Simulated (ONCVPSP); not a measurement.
**Cutoff test, H, ONCV**

ONCVPSP 4.0.1 input, shortened (lines: element, Z, core and valence counts, functional; n l f; lmax; l rc ep ncon nbas qcut; lloc lpopt rc5 dvloc0; l nproj debl; icmod fcfact rcfact), PBE, scalar-relativistic:

```
  H 1.00    0    1        4      upf
    1    0    1.00
    1
    0    1.50    0.00    3    6    8.10
    1    1.15    0.14    4    7    6.70
    4    5    0.90    4.00
    0    2    2.50
    1    2    3.70
    0    0.00    0.00
```

Question: For each optimised wave give the share of its norm inside rc, the residual kinetic energy above qcut (Ha) and the cutoffs (Ha) for errors of 10, 1, 0.1 and 0.01 mHa per electron.

Answer:

```csv
wave,norm inside rc,residual KE,10 mHa,1 mHa,0.1 mHa,0.01 mHa
1s,0.532,3.4e-08,7.2,13.4,18.9,23.6
s projector 2,0.139,4.3e-07,10.2,16.8,22.3,27.1
p projector 1,0.011,6.6e-07,0.8,2.5,6.4,13.2
p projector 2,0.116,1.0e-04,7.9,14.1,22.4,31.1
```

The occupied waves need 13 Ha and 19 Ha for 1 and 0.1 mHa.

Timing: the ONCVPSP run behind this took 1.1 s of wall time on one thread (processor not recorded).
